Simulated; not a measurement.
Consider the ligand exchange at the Si–Te bond: `[SiH3][Te]CCl` + `[OH][Cd][Cl]` → `[SiH3][O][Cd][Cl]` + `ClC[TeH]`.

Computed with an electronic-structure code on PBE0-D4/def2-TZVP structures; ΔE is electronic, products minus reactants. CBS: MP2 limit from def2 TZ/QZ plus the TZ coupled-cluster correction, frozen cores. Functionals use def2-TZVPP. Elements past krypton have def2 core potentials. For Cd, Te outer-core shells are correlated without core-valence functions, which leaves a few kJ/mol of doubt a bond. One conformer a species, not always the lowest.

Q: Is it downhill or uphill in electronic energy at CCSD(T)/CBS, and by how much? (Best estimate.)

A: Computed: Downhill: ΔE = -0.47 eV.

Q: What do these levels give: BLYP-D4, r2SCAN0-D4, ωB97X-V, CAM-B3LYP, LC-ωPBE, CCSD(T)/def2-SVP? (Best estimate.)

A: The calculation gave: BLYP-D4 -0.43, r2SCAN0-D4 -0.48, ωB97X-V -0.53, CAM-B3LYP -0.62, LC-ωPBE -0.50, CCSD(T)/def2-SVP -0.61 eV.

Largest T1 diagnostic among the species: 0.015.

From PBE to PBE0 (25 % exact exchange), in def2-TZVPP and without D4, ΔE moves by −0.09 eV. Leaving LDA and LC-ωPBE aside and taking each functional with its dispersion term where it has one, the values, not all of them listed here, spread over 0.33 eV, from BHLYP-D4 to PBE-D4. In def2-TZVPP, CCSD(T) changes the Hartree–Fock value by +0.25 eV (the triples alone add +0.04 eV) and MP2 changes it by +0.30 eV.

Wall-clock times of runs on species here (4 to 9 atoms): BLYP-D4/def2-TZVPP single point (4 runs), 1.4 to 2.2 s each; PBE0-D4/def2-TZVPP single point (4 runs), 1.9 to 3.4 s each; wB97X-V/def2-TZVPP single point (4 runs), 6 to 8.5 s each; CCSD(T)/def2-TZVPP single point (4 runs), 17 s to 2.9 min each. They ran on 2 to 4 threads of Arm Neoverse V1 (where recorded). Some hosts were shared, so the times are rough. The program was a development build.
